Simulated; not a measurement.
Starting geometry of a relaxation: [H9Si4]+ (intended: bonds 9 H–Si, 3 Si–Si), all coordinates scaled by 0.88.

```xyz
13

Si     2.5862     1.0928     0.3441
Si     0.6502     0.8121    -0.3363
Si    -0.3859    -0.9438     0.1672
Si    -2.4217    -0.8301    -0.1604
H      3.4170     0.1256     0.5532
H      3.3132     2.1064     0.7072
H      0.1288     1.9237     0.1001
H      0.8746     1.0391    -1.5972
H      0.2817    -1.8422    -0.4859
H      0.0034    -1.1099     1.3940
H     -3.0086    -0.7653     0.9805
H     -2.6338     0.2493    -0.8372
H     -2.8051    -1.8577    -0.8294
```
Charge +1, spin multiplicity 1.

Level of theory: B3LYP (VWN5)/def2-TZVP, restricted.

After 40 energy evaluations the energy has fallen by 627.4 kJ/mol and it rearranges. Against the start: Newly counted as bonds: Si1–H10 (3.55 → 1.67 Å). The end point (C1): minimum.

Final geometry:
```xyz
13

Si     1.8879     0.4269     0.8169
Si     0.8958     1.5415    -0.9714
Si    -0.1691    -0.5305    -0.6741
Si    -2.3144    -0.9089     0.2755
H      3.1123    -0.3720     0.6393
H      1.5306     0.7760     2.2033
H      0.1078     2.7190    -0.5749
H      1.7255     1.6496    -2.1810
H      0.4702    -1.5877    -1.4890
H      0.7894    -0.8273     0.6805
H     -2.4923     0.1416     1.2966
H     -3.2416    -0.7577    -0.8632
H     -2.3021    -2.2705     0.8413
```

Bonds are judged by distance (1.2 times the sum of covalent radii, 1.32 for bridging hydrogen, 1.5 where pieces are held stiffly; atoms across a flat four-ring of two O, N, S or halogen bridges, and doubly bridged s-block atoms, are not joined).
